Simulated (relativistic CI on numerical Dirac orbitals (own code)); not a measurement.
## Slater and spin-orbit integrals, Db XXXVI

Calculated at this level of theory: Dirac-Coulomb-Breit CI, KLI orbitals optimised for each configuration, QED by a radiative potential, unscaled Slater integrals (own radial code, finite nucleus).

Slater integrals F^k, G^k are unscaled and averaged over j, outside the closed core [Kr] 4d10 4f14; ζ comes from projecting the Hamiltonian with its Breit term on Σ l·s of the shell.

- 5s²5p⁶5d²: F^2(5d,5d) = 178080, F^4(5d,5d) = 123530, ζ(5d) = 88094 cm⁻¹; <r>(5d) = 0.5816, <r^2>(5d) = 0.3805 (bohr units).
- 5s²5p⁶5d5f: ζ(5d) = 88279, F^2(5d,5f) = 170430, F^4(5d,5f) = 117000, G^1(5d,5f) = 210030, G^3(5d,5f) = 135870, G^5(5d,5f) = 99867, ζ(5f) = 15775 cm⁻¹; <r>(5d) = 0.5816, <r^2>(5d) = 0.3806, <r>(5f) = 0.6135, <r^2>(5f) = 0.4268 (bohr units).
- 5s²5p⁵5d³: ζ(5p) = 870220, F^2(5d,5d) = 178150, F^4(5d,5d) = 123580, F^2(5p,5d) = 183380, G^1(5p,5d) = 226030, G^3(5p,5d) = 144810, ζ(5d) = 88385 cm⁻¹; <r>(5p) = 0.5363, <r^2>(5p) = 0.3226, <r>(5d) = 0.5813, <r^2>(5d) = 0.3801 (bohr units).

Task: Give the Racah parameters of the d shell in 5s²5p⁶5d².

Result: B = F²/49 − 5F⁴/441 = 2234 cm⁻¹ and C = 35F⁴/441 = 9804 cm⁻¹.

Averages of the first 10 configurations, taken without configuration mixing, which lowers the lowest level and can move excited configurations by several eV; other configurations of the list can lie among them:

| Configuration | Parity | States | Average energy above the lowest level (eV) |
| --- | --- | --- | --- |
| 5s²5p⁶5d² | even | 45 | 36.8 |
| 5s²5p⁶5d5f | odd | 140 | 235.8 |
| 5s²5p⁵5d³ | odd | 720 | 254.5 |
| 5s²5p⁶5d5g | even | 180 | 414.4 |
| 5s²5p⁶5d6s | even | 20 | 281.0 |
| 5s²5p⁵5d²5f | even | 3780 | 451.7 |
| 5s5p⁶5d³ | even | 240 | 466.5 |
| 5s²5p⁶5f6s | odd | 28 | 481.2 |
| 5s²5p⁶5d6p | odd | 60 | 374.3 |
| 5s²5p⁵5d²5g | odd | 4860 | 630.6 |

Cost: the calculation behind this took 1.3 s of wall time on one thread of Intel Xeon 6975P-C (Granite Rapids). The host was shared, so the time is rough.
